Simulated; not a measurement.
Coulomb parameter of the 4d shell of the rhodium ion Rh3+ in the model configuration [Kr] 4d5 5p1, as a second difference U = [E(n + 0.5) + E(n - 0.5) - 2 E(n)] / (0.5)^2 with all orbitals relaxed. "Bare": the charge of the atom changes with n. "Screened": the 5p shell takes up the change at fixed total charge, which measures U(4d,4d) + U(5p,5p) - 2 U(4d,5p). Calculated with a radial shooting solver on a logarithmic mesh with Libxc functionals: scalar-relativistic Kohn-Sham, PBEsol, spin-unpolarised, spherical densities, finite nucleus; Fermi nuclear charge, rms radius 4.4945 fm. Estimate both.

Answer. U(bare) = 14.714 eV, U(screened by 5p) = 2.909 eV, against the Slater integral F0(4d,4d) = 18.570 eV with frozen orbitals.

Cost: 5 timed runs behind this needed 0.07 to 0.08 s of wall time each (median 0.08 s), on one thread (processor not recorded).
